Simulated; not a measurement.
All-electron atom: Fe2+ in [Ne] 3s1.5 3p6 3d6 4s0.5 (fractional occupations, a model configuration). Method: Dirac Kohn-Sham, RPBE, spin-unpolarised, spherical densities, finite nucleus; open shells are shared between the two j in proportion to 2j + 1; Fermi nuclear charge, rms radius 3.7377 fm; computed with a radial shooting solver on a logarithmic mesh with Libxc functionals.

Normalised radial functions P(r) = r R(r) (large component), r in bohr:

r           3p1/2    4s1/2
0.005703   0.0075   0.0495
0.007486   0.0121   0.0616
0.009826   0.0195   0.0753
0.0129     0.0314   0.0901
0.01679    0.0494   0.1041
0.02204    0.0781   0.1157
0.02893    0.1211   0.1204
0.03798    0.1832   0.1129
0.04985    0.2677   0.0868
0.06543    0.3732   0.0372
0.0852     0.4848  -0.0334
0.1118     0.5815  -0.1182
0.1468     0.6112  -0.1891
0.1927     0.5116  -0.2065
0.2529     0.2352  -0.1340
0.3293    -0.1909   0.0246
0.4323    -0.6884   0.2215
0.5674    -1.0680   0.3409
0.7447    -1.1686   0.2763
0.9775    -0.9732   0.0134
1.273     -0.6342  -0.3323
1.671     -0.3089  -0.6221
2.193     -0.1080  -0.7164
2.879     -0.0250  -0.5932
3.778     -0.0034  -0.3558
4.92      -0.0003  -0.1466
6.458     0.0000  -0.0354
8.476     0.0000  -0.0045

3p1/2: eigenvalue -83.530 eV, 1 radial node at r = 0.295 bohr, <r> = 0.845 bohr, 90 % of the charge inside 1.30 bohr. 4s1/2: eigenvalue -21.195 eV, 3 radial nodes at r = 0.0759, 0.318, 0.988 bohr, <r> = 2.47 bohr, 90 % of the charge inside 3.65 bohr.

The run behind this took 0.11 s of wall time on one thread (processor not recorded).
